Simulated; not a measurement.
Species: CH$_{5}$AlO, charge 0, singlet. CH5AlO (SMILES C[O][AlH2]).
B3LYP-D3(BJ)/def2-TZVP minimum from the program:
```xyz
8

Al    -0.4958     0.8909     0.6274
H     -0.4613     1.2123     2.1649
H     -1.2515     1.7538    -0.4584
O      0.3478    -0.4862     0.1322
C      0.5745    -1.1233    -1.1020
H      0.0893    -0.6025    -1.9357
H      1.6480    -1.1695    -1.3049
H      0.1915    -2.1470    -1.0679
```
Charge 0, spin multiplicity 1.

Wanted: atomisation energy (electronic, to ground-state atoms), in kcal/mol. Radicals and triplets start from unrestricted determinants; spin-orbit coupling is neglected. CBS(X,Y): correlation extrapolated as X^-3, Hartree-Fock from the larger set. A bracket is a step between two methods taken in the basis named. The functionals are non-relativistic, so their misses hold any scalar relativity. Double hybrids freeze cores in their MP2 part. '+ core + X2C': CCSD(T) terms for core correlation (cc-pwCVTZ, 1s frozen past Ne) and scalar relativity (cc-pVTZ-DK). For partners of very few electrons the exact lower level stands in for a higher one.

CCSD(T)/CBS(cc-pV(T+d)Z,cc-pV(Q+d)Z) + [CCSDT(Q) - CCSD(T)]/cc-pV(D+d)Z + core + X2C gives 647.6 kcal/mol.

### Question
What does PBE/def2-TZVPD give here, and how do the other levels compare?

### Answer
PBE gives 645.2 kcal/mol, 2.4 kcal/mol below it. Differences of the others: r2SCAN/def2-TZVPD -2.7; PBE0/def2-TZVPD -11.4; wB97M-V/def2-TZVPD -1.5; B2PLYP/def2-TZVPD -10.3; CCSD(T)/CBS(cc-pV(T+d)Z,cc-pV(Q+d)Z) + core + X2C -0.4 kcal/mol. Nearer than PBE: wB97M-V/def2-TZVPD, CCSD(T)/CBS(cc-pV(T+d)Z,cc-pV(Q+d)Z) + core + X2C.
